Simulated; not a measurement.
A nudged elastic band was laid between two geometries of ClFGe2H4 + H2 (10 atoms, charge 0, multiplicity 1).

Theory: RKS PBE0-D4/def2-mTZVP.

```json
{"movable images": "5", "climbing image": "yes", "spring": "5.0 eV/Å²", "optimiser": "quadratic models (default)", "start path": "through a guess of the saddle point", "force threshold": "0.03 eV/Å", "iteration limit": "60", "end points": "relaxed"}
```

Image 0:

```xyz
10
Properties=species:S:1:pos:R:3
Ge 0.471 -0.084 -0.213
F -0.069 0.506 1.340
H 1.989 -0.282 -0.068
Cl 0.188 1.560 -1.583
Ge -0.951 -1.936 -0.858
H -0.943 -2.988 0.260
H -2.365 -1.395 -1.092
H -0.382 -2.537 -2.151
H -3.270 -0.203 1.755
H -2.577 0.070 1.782
```

Image 6:

```xyz
10
Properties=species:S:1:pos:R:3
Ge -0.451 0.292 -0.362
F -0.973 -0.896 2.400
H 0.854 0.400 0.442
Cl -0.061 1.373 -2.222
Ge -1.057 -1.956 -1.015
H -1.339 -2.828 0.217
H -2.313 -1.887 -1.898
H 0.099 -2.561 -1.824
H -1.573 1.085 0.326
H -1.094 -0.312 3.110
```

Question: Which bonds break or form, and what moves?

Answer: Bonds broken: Ge1–F2, H9–H10. Bonds formed: Ge1–H9, F2–H10. ClFGe2H4 + H2 becomes ClGe2H5 + FH.

Question: What energy profile does the band end with?

Answer: The run converged. The highest image is number 3 of 0 to 6, 1.96 eV above the first end and 1.59 eV above the last; the last end lies 0.38 eV above the first. Neighbouring images differ by up to 1.7 eV, so the band resolves the path poorly. A vibrational analysis at the climbing image gives 2 clearly imaginary modes (1095i, 87i cm⁻¹): a point of higher order. A lower path may pass nearby, or the ends, which weren't checked, may share the extra mode. The orbitals stay closed-shell, which can raise the energy where a bond breaks towards radicals; this wasn't checked here.

```csv
image,path coordinate (Å),energy (eV),Ge1–F2 (Å),H9–H10 (Å),Ge1–H9 (Å)
0,0.00,0.00,1.75,0.75,4.23
1,1.70,0.02,1.75,0.74,3.75
2,3.40,0.26,1.75,0.74,3.11
3,5.10,1.96,2.05,0.91,1.83
4,6.01,0.58,2.72,1.57,1.57
5,6.92,0.40,2.98,2.51,1.54
6,7.83,0.38,3.05,3.15,1.54
```

Question: What is the geometry of the highest image?

Answer: 
```xyz
10
Properties=species:S:1:pos:R:3
Ge -0.281 -0.028 -0.017
F -0.328 -0.756 1.901
H 1.175 0.386 0.186
Cl -0.923 1.486 -1.510
Ge -1.167 -2.105 -0.899
H -1.744 -2.929 0.255
H -2.230 -1.763 -1.947
H 0.013 -2.838 -1.554
H -1.364 0.945 1.088
H -1.060 0.313 1.671
```

Run time: 3.3 min on 4 threads of Intel(R) Xeon(R) 6975P-C (Granite Rapids), on a shared host, peak memory 0.38 GiB.
